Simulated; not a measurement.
Values are calculated unless marked as measured or tabulated.
Task: Level of theory: scalar-relativistic Kohn-Sham, LDA (Slater exchange, Perdew-Wang correlation), spin-polarised, spherical densities, finite nucleus; open shells are filled with parallel spins first (spin-orbit coupling, left out, can overturn this in heavy ions); Fermi nuclear charge, rms radius of each element as measured or else 0.836 A^(1/3) + 0.57 fm (a radial shooting solver on a logarithmic mesh with Libxc functionals). Response by self-consistent Sternheimer equations with the Hartree and adiabatic LDA kernel, the relativistic mass of each level held fixed and spin-orbit coupling left out. For heavy and open-shell atoms this level of theory can miss by tens of per cent. Rank Al, Ar, Sg, Re3+, Ac, Lr, Rb+ (NIST ground configurations) by static dipole polarisability, largest first.

Result: Ac 183.3, Lr 169.4, Al 65.84, Sg 61.48, Ar 12.03, Rb+ 9.461, Re3+ 7.460 bohr^3.

Timing: 7 timed runs behind this took 0.52 to 2.8 s of wall time each (median 1.8 s), on one thread (processor not recorded).
